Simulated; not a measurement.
Th4+, configuration [Rn]. Method: Dirac Kohn-Sham, PBE, spin-unpolarised, spherical densities, point nucleus; computed with a radial shooting solver on a logarithmic mesh with Libxc functionals.

Normalised radial functions P(r) = r R(r) (large component), r in bohr:

```
   r/bohr * 5d5/2, o 6p1/2 (the largest magnitude, 1.2, reaches the edge; | marks zero, & curves that meet)
0.0005596                             &
0.0007523                             &
 0.001003                             &
 0.001349                             &
 0.001814                             &
 0.002439                             *o
 0.003253                             *o
 0.004373                             *o
 0.005879                             *o
 0.007904                             * o
  0.01054                             * o
  0.01417                             *  o
  0.01906                             |*  o
  0.02542                             | * o
  0.03417                             |  &
  0.04594                             | o   *
  0.06177                            o|       *
  0.08239                         o   |         *
   0.1108                        o    |        *
   0.1489                           o |  *
   0.2002                      *      |    o
    0.267               *             |       o
    0.359                  *          |o
   0.4827                    o        |   *
    0.649                   o         |                    *
   0.8656                             o                          *
    1.164                             |              o    *
    1.565                             |         *          o
    2.087                             |  *            o
    2.806                             |*     o
    3.772                             * o
    5.072                             &
```

5d5/2: eigenvalue -120.72 eV, 2 radial nodes at r = 0.163, 0.449 bohr, <r> = 0.941 bohr, 90 % of the charge inside 1.37 bohr. 6p1/2: eigenvalue -61.177 eV, 4 radial nodes at r = 0.0543, 0.160, 0.375, 0.857 bohr, <r> = 1.68 bohr, 90 % of the charge inside 2.38 bohr.

Run time: the calculation behind this took 0.28 s of wall time on one thread (processor not recorded).
